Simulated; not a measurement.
The gradient vanishes at this geometry of [SiH2Cl2]+ (point group Cs).

```xyz
5

Si    -0.0033    -0.0546     0.1514
Cl     1.7494     0.9115    -0.0828
Cl    -1.7095     0.9777    -0.1383
H     -0.0397    -1.0018     1.2836
H      0.0030    -0.8326    -1.2140
```
Charge +1, spin multiplicity 2.

Minimum or saddle, according to B3LYP (VWN5)/def2-TZVP, unrestricted?

Minimum. Harmonic wavenumbers (cm⁻¹): 180, 223, 249, 449, 607, 626, 694, 1616, 2205. No other multiplicity that converged ends lower. At this point <S²> = 0.76.
